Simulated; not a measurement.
Results at the PBE0-D4/def2-TZVP geometry: HOMO–LUMO gap (PBE/def2-TZVPP) 4.88 eV; HOMO–LUMO gap (PBE0/def2-TZVPP) 7.16 eV; LUMO energy (PBE0/def2-TZVPP) -1.53 eV.

Each molecule was computed in one conformer, which needn't be the lowest.

Problem. Which molecule gave them?
A. `CB[SiH]([SiH3])Cl`
B. `BC([SiH3])[SiH2]Cl`
C. `N=C(F)[SiH3]`
D. `C#CC1[SiH2]S1`

Solution. B. The others give `N=C(F)[SiH3]`: 4.92, 7.45, -0.87; `CB[SiH]([SiH3])Cl`: 3.37, 5.43, -2.16; `C#CC1[SiH2]S1`: 4.46, 6.45, -0.69.

Wall-clock times of runs on species here: PBE0-D4/def2-TZVP vibrational analysis (2 runs), 77 s to 3.2 min each. They ran on 2 threads of Arm Neoverse V2 or Intel Xeon at 2.8 GHz. Shared hosts; development build.
